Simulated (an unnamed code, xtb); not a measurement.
One start, two levels: isotetrasilane (intended: SMILES [SiH3][SiH]([SiH3])[SiH3]), all coordinates scaled by 0.88.

```xyz
14

Si    -1.9555    -0.1173     0.0225
Si     0.0107     0.3687     0.3339
Si     0.8965     1.1224    -1.3529
Si     1.0605    -1.1726     1.1764
H     -2.6585     0.8504    -0.4562
H     -2.0469    -1.0860    -0.8239
H     -2.5649    -0.5096     1.0890
H      0.0126     1.3376     1.2095
H      0.2769     2.1397    -1.8467
H      0.9229     0.2288    -2.2822
H      2.1177     1.4947    -1.1740
H      2.2848    -0.8766     1.4503
H      0.5430    -1.5977     2.2789
H      1.0999    -2.1825     0.3755
```
Charge 0, spin multiplicity 1.

With GFN2-xTB (xtb 6.7.1) the first stationary point (minimum) lies 705.6 kJ/mol below the start; the intended bonds are there; point group C3v.

Problem. What does PBE0/def2-TZVP, restricted as run in the unnamed code give from the same start?

Solution. The same connectivity: the first stationary point (minimum) lies 665.7 kJ/mol below the start; the intended bonds are there; point group C3v.
Bond lengths (Å): Si1–Si2 2.341, Si1–H5 1.488, Si1–H6 1.488, Si1–H7 1.488, Si2–Si3 2.341, Si2–Si4 2.341, Si2–H8 1.493, Si3–H9 1.488, Si3–H10 1.488, Si3–H11 1.488, Si4–H12 1.488, Si4–H13 1.488, Si4–H14 1.488; angles (°): Si2–Si1–H5 110.7, Si2–Si1–H6 109.6, Si2–Si1–H7 110.7, H5–Si1–H6 108.6, H5–Si1–H7 108.7, H6–Si1–H7 108.6, Si1–Si2–Si3 110.3, Si1–Si2–Si4 110.3, Si1–Si2–H8 108.7, Si3–Si2–Si4 110.3, Si3–Si2–H8 108.7, Si4–Si2–H8 108.7, Si2–Si3–H9 110.7, Si2–Si3–H10 109.6 (the first ones only).  Bonds are judged by distance (1.2 times the sum of covalent radii, 1.32 for bridging hydrogen, 1.5 where pieces are held stiffly; atoms across a flat four-ring of two O, N, S or halogen bridges, and doubly bridged s-block atoms, are not joined).
